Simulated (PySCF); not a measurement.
**Substituent chemical shifts**

Parent skeleton `[N:1]#[C:2][SiH2:3][CH2:4][CH:5]([Cl:6])[Cl:7]`; one hydrogen on atom 3 is replaced by X. Hydrogens on one atom are averaged.

All values are calculated (PySCF 2.14.0 with density-fitted response routines): GFN2-xTB structure, NMR shieldings at PBE0/pcSseg-1/GIAO. Isolated molecule, fast rotation and ring inversion assumed for equivalent nuclei, no relativistic terms, one computed conformer.

Referencing at the same level of theory: $^{15}$N vs NH3; TMS for $^{13}$C, $^{29}$Si, $^{1}$H; $^{35}$Cl against HCl.

Parent (X = H): N1 369.0, C2 122.1, Si3 -70.2, C4 31.7, C5 86.1, Cl6 309.6, Cl7 309.6, H(Si3) 4.49, H(C4) 1.94 ppm. Effects are Δδ = δ(X) − δ(H), positive for deshielding.

Known members:
| X | N1 | C2 | Si3 | C4 | C5 | Cl6 | Cl7 | H(Si3) | H(C4) |
| --- | --- | --- | --- | --- | --- | --- | --- | --- | --- |
| CN | +2.6 | -2.3 | -9.9 | +3.8 | -1.2 | +7.8 | +7.8 | +0.36 | +0.37 |
| isopropenyl | -3.5 | +2.1 | +20.8 | +1.0 | -0.4 | -10.8 | +20.8 | +0.39 | +0.07 |
| C2H5 | -4.2 | +2.4 | +29.7 | +1.8 | -0.2 | -16.3 | +17.8 | +0.10 | -0.07 |

Four more derivatives gave (Δδ, ppm):
```tsv
compound	N1	C2	Si3	C4	C5	Cl6	Cl7	H(Si3)	H(C4)
1	-1.1	+2.3	+28.8	+2.8	+0.4	-15.8	+22.1	+0.04	-0.09
2	-5.8	+2.5	+37.2	+3.3	-0.5	-18.1	+15.2	-0.46	+0.06
3	-7.4	+2.3	+25.3	+4.4	-1.3	+20.2	-11.6	+0.63	-0.01
4	-4.9	+3.1	+21.9	+4.3	-0.5	-20.4	+26.2	+0.20	+0.16
```

Their substituents are CH2SiH3, CH3, NHSiH3, cPr. Which is which?

Results:

1: X = CH2SiH3 (N#C[Si@H](C[SiH3])CC(Cl)Cl); 2: X = cPr (N#C[Si@H](CC(Cl)Cl)C1CC1); 3: X = NHSiH3 (N#C[Si@H](CC(Cl)Cl)N[SiH3]); 4: X = CH3 (C[Si@H](C#N)CC(Cl)Cl).

Experimental scales use liquid or dissolved standards, which lie at an offset from isolated NH3 (liquid NH3: subtract about 20 ppm). Unscaled 15N shifts of sp2 nitrogen come out 20 to 40 ppm too high even then.

Cost: 8 timed runs behind this (PBE0/pcSseg-1 NMR shielding; inputs of 12 to 19 atoms) took 50 s to 1.9 min of wall time each (median 95 s), on one thread of Arm Neoverse N1. The hosts were shared with other jobs.
